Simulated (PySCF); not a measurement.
Gas-phase reaction: 2 Al(CH3)2F + C2F6 ⇌ 2 AlCH3 + 2 CH2F + 2 CHF3

Computed with PySCF and rigid-rotor harmonic-oscillator thermochemistry at 1 bar. † marks an energy on the PBE0/def2-TZVP geometry and frequencies; other levels use their own. MP2 freezes the core. Open shells (unrestricted): CH2F (multiplicity 2); the rest are closed-shell singlets. B3LYP is the form with VWN-RPA correlation. Al(CH3)2F, AlCH3, CH2F: computed as isolated molecules; such fragments, hydroxides, amides, oligomers or adducts are transient or little studied in the gas. MP2 isn't extrapolated to the basis-set limit.

```csv
level,"ΔH°(298 K), kJ"
B3LYP/def2-TZVP†,(withheld)
M06-2X/def2-TZVP†,1152
MP2/def2-SVP†,1183
MP2/def2-TZVPP†,(withheld)
PBE/def2-SVP,(withheld)
PBE0/def2-TZVP,(withheld)
r2SCAN/def2-TZVP†,1165
ωB97M-V/def2-TZVP†,1155
```

### Question
Complete the blanks.

### Answer

- B3LYP/def2-TZVP†, ΔH°(298 K), kJ: 1086
- MP2/def2-TZVPP†, ΔH°(298 K), kJ: 1203
- PBE/def2-SVP, ΔH°(298 K), kJ: 1125
- PBE0/def2-TZVP, ΔH°(298 K), kJ: 1121
